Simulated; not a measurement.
Species: Fr XII. Configuration: [Kr] 4d10 4f14 5s2 5p4 5d8 5f2 (not the ground configuration). Calculated with a radial shooting solver on a logarithmic mesh with Libxc functionals: Dirac Kohn-Sham, LDA (Slater exchange, Perdew-Zunger correlation), spin-unpolarised, spherical densities, point nucleus; open shells are shared between the two j in proportion to 2j + 1.

Normalised radial functions P(r) = r R(r) (large component), r in bohr:

r,5p1/2,5f7/2
0.002709,0.0506,0.0000
0.003585,0.0686,0.0000
0.004743,0.0934,0.0000
0.006275,0.1273,0.0000
0.00837,0.1736,0.0000
0.01107,0.2304,0.0001
0.01465,0.2953,0.0004
0.01939,0.3571,0.0010
0.02565,0.3921,0.0027
0.03394,0.3623,0.0069
0.04491,0.2252,0.0170
0.05942,-0.0343,0.0393
0.07862,-0.3511,0.0840
0.1049,-0.5463,0.1664
0.1387,-0.3811,0.2865
0.1836,0.1636,0.4241
0.2429,0.7093,0.5142
0.3214,0.6692,0.4625
0.4252,-0.1132,0.2051
0.5626,-1.0465,-0.2273
0.7444,-1.3705,-0.6888
0.985,-0.9835,-0.9738
1.314,-0.4063,-0.9377
1.738,-0.0956,-0.6275
2.3,-0.0109,-0.2707
3.043,-0.0005,-0.0659
4.026,0.0000,-0.0076

5p1/2: eigenvalue -343.91 eV, 3 radial nodes at r = 0.0576, 0.171, 0.412 bohr, <r> = 0.768 bohr, 90 % of the charge inside 1.09 bohr. 5f7/2: eigenvalue -135.24 eV, 1 radial node at r = 0.490 bohr, <r> = 1.24 bohr, 90 % of the charge inside 1.83 bohr.

Cost: the calculation behind this needed 0.17 s of wall time on one thread (processor not recorded).
